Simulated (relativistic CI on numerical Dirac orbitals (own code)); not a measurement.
One change at a time: Bk62+

Base calculation: Dirac-Coulomb-Breit CI, KLI orbitals optimised for each configuration, a model potential for QED, unscaled Slater integrals.

CI space (outside the closed core [Ar] 3d10): 4s²4p⁵, 4s²4p⁴4d, 4s4p⁶, 4s²4p⁴4f, 4s4p⁵4d, 4s4p⁵4f, 4s²4p³4d4f, 4s4p⁴4d², 4p⁶4d, 4p⁶4f, 4s4p⁴4f², 4p⁵4d², 4p⁴4d³, 4p⁴4d²4f. Double excitations out of closed p, d and f shells are left out; levels of such configurations are missing from the list, as are those of other unlisted configurations, and high levels can miss mixing partners.

Variants: (1) valence Slater integrals scaled by 0.9; (2) QED terms removed; (3) one mean potential for all configurations. Shifts of the energy above 4s²4p⁵ ²P°3/2, in eV, for the lowest level and the first level of each name with at least 55 % of one term (blank where a level changes its place among those of its configuration and J or its character, or is not in the variant):

```tsv
Level	Base	Δ(1)	Δ(2)	Δ(3)
4s²4p⁵ ²P°3/2	0.000	0.000	0.000	0.000
4s²4p⁴4d ²D3/2	252.778	-0.375	+0.942	-0.078
4s²4p⁴4d ⁴F9/2	315.734	+1.231	+0.771	-0.080
4s²4p⁴4d ²P1/2	321.878	+0.858	+0.791	-0.079
4s²4p⁵ ²P°1/2	407.118	+0.239	-0.066	+0.002
4s4p⁶ ²S1/2	580.026	+2.689	+3.270	+0.019
4s²4p⁴4f ⁴D°1/2	605.276	+0.280	+0.977	-0.323
4s²4p⁴4f ⁴G°11/2	628.312	+0.244	+0.877	-0.333
4s²4p⁴4d ⁴D1/2	631.202	+2.617	+0.893	-0.086
4s²4p⁴4f ²F°7/2	636.912	-0.660	+0.888	-0.344
4s²4p⁴4d ²G7/2	645.244	+1.153	+0.874	-0.086
4s²4p⁴4d ²G9/2	725.875	+1.113	+0.704	-0.088
4s4p⁵4d ⁴P°1/2	811.811	+2.412	+4.537	-0.061
4s4p⁵4d ²P°1/2	846.840	-1.073	+4.519	-0.062
4s4p⁵4d ²F°5/2	848.056	-1.163	+4.521	-0.062
```

At this charge energies of transitions that change n are usually good to better than 1 %, and those within a shell (Δn = 0) to a few per cent.

Ionisation energy from the two ground configurations alone: base 4279.83 eV. The NIST ASD value (theoretical) is 4281 eV.

LS names give the leading component of a level, which can be under half, so a name can repeat, a term be missing and a line seem to break the LS rules.

Cost: 4 timed runs behind this took 1.8 to 2.3 s of wall time each, on one thread of Intel Xeon Platinum 8259CL (Skylake/Cascade Lake). The hosts were shared, so the times are rough.
